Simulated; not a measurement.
Input (PBE0/def2-TZVP):

Input:
```yaml
crystal:
  periodic: [false, false, false]
  atoms:
    - {symbol: Zn, position_ang: [-0.00000000, -0.00000000, -0.41611361]}
    - {symbol: F, position_ang: [0.00000000, 0.00000000, 1.38704536]}
basis:
  gaussian:
    orbitals: def2-TZVP
hamiltonian:
  xc: {name: PBE0}
magnetization: {spin_polarized: true, initial_magnetization: 1}
```

Output:

```
Functional definition: PBE0
integrals: 0.02 GiB planned
697 factors; their error is unknown
mean field: 0.28 GiB planned
mean field evaluation 1: about -51124.6021 eV, gradient 3.4e1 eV
mean field evaluation 2: about -51087.5135 eV, gradient 1.1e2 eV
mean field evaluation 4: about -51128.0635 eV, gradient 9.6e0 eV
mean field evaluation 8: about -51128.2972 eV, gradient 7.6e-2 eV
mean field evaluation 16: about -51128.2972 eV, gradient 5.2e-6 eV
mean field -51128.29717217 eV, -1878.9302650726 hartree, gradient 5.2e-6 eV, S^2 0.752357; 0 other end points of the search recorded, 0 dependent functions left out
reference -51128.29719689 eV, -1878.9302659812 hartree; 20, 19 occupied and 59, 60 virtual orbitals, 697 factors
Total energy: -51128.29719689 eV, -1878.9302659812 hartree
```

The spin state was set by rule; other spins were not relaxed.
